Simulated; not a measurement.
A nudged elastic band was laid between two geometries of C2H7Ga + H4Si (15 atoms, charge 0, multiplicity 1).

Method: RKS PBE/def2-SVP.

| Property | Result |
| --- | --- |
| movable images | 5 |
| climbing image | yes |
| spring | 5.0 eV/Å² |
| optimiser | quadratic models (default) |
| start path | through a guess of the saddle point |
| force threshold | 0.03 eV/Å |
| iteration limit | 60 |
| end points | relaxed |

First end point:

```xyz
15
Properties=species:S:1:pos:R:3
Ga -0.183 0.404 -0.081
H -0.290 1.388 1.163
C 1.590 0.083 -0.948
H 1.638 -0.973 -1.296
H 1.553 0.682 -1.888
C 2.826 0.455 -0.120
H 3.772 0.314 -0.685
H 2.797 1.515 0.209
H 2.907 -0.160 0.802
H -1.512 -0.120 -0.774
Si 0.261 -2.621 1.244
H -0.185 -3.149 -0.085
H 1.752 -2.707 1.386
H -0.428 -3.341 2.366
H -0.133 -1.156 1.364
```

Last end point:

```xyz
15
Properties=species:S:1:pos:R:3
Ga 0.033 -0.730 -0.320
H -0.559 0.943 1.221
C 1.610 0.253 -1.058
H 1.813 -0.238 -2.037
H 1.285 1.284 -1.314
C 2.874 0.263 -0.191
H 3.724 0.773 -0.694
H 2.711 0.790 0.773
H 3.213 -0.763 0.061
H -1.427 -0.365 -0.842
Si 0.256 -2.684 1.117
H -0.010 -3.928 0.303
H 1.630 -2.844 1.723
H -0.735 -2.689 2.256
H -0.051 0.550 1.656
```

(1) What changes between the two ends?

(2) Give the energies along the band, and the barrier.

(3) What is the geometry of the highest image?

The band took 31 iterations and about 10 core-minutes.

## Answers

(1) Bonds broken: Ga1–H2, Si11–H15. Bonds formed: Ga1–Si11, H2–H15. C2H7Ga + H4Si becomes C2H9GaSi + H2.

(2) The run converged. The highest image is number 2 of 0 to 6, 21.9 kcal/mol above the first end and 21.1 kcal/mol above the last; the last end lies 0.8 kcal/mol above the first. The profile has 2 maxima (images 2, 5) with wells between them (image 3): this band takes more than one step, which may be the mechanism or a detour left from its start path. A vibrational analysis at the climbing image gives one clearly imaginary mode, 1039i cm⁻¹: a first-order saddle point. The orbitals stay closed-shell, which can raise the energy where a bond breaks towards radicals; this wasn't checked here.

```csv
image,path coordinate (Å),energy (kcal/mol),Ga1–H2 (Å),Si11–H15 (Å),Ga1–Si11 (Å)
0,0.00,0.0,1.59,1.52,3.33
1,2.39,2.8,1.59,1.52,3.41
2,4.78,21.9,1.73,1.91,2.66
3,6.32,0.9,2.33,3.15,2.44
4,7.85,1.8,2.39,3.25,2.43
5,9.39,2.5,2.35,3.22,2.44
6,10.93,0.8,2.35,3.29,2.44
```

(3) 
```xyz
15
Properties=species:S:1:pos:R:3
Ga -0.151 -0.179 -0.131
H -0.082 0.472 1.473
C 1.553 0.282 -1.046
H 1.747 -0.506 -1.803
H 1.348 1.213 -1.618
C 2.755 0.465 -0.115
H 2.982 -0.459 0.457
H 3.673 0.727 -0.683
H 2.585 1.273 0.625
H -1.677 -0.324 -0.439
Si 0.317 -2.520 1.036
H 0.180 -3.358 -0.212
H 1.708 -2.740 1.572
H -0.671 -3.052 2.042
H 0.101 -0.680 1.495
```

Run time: 2.7 min on 4 threads of AMD EPYC 9B14 (Zen 4), with other jobs on the host, peak memory 0.22 GiB.
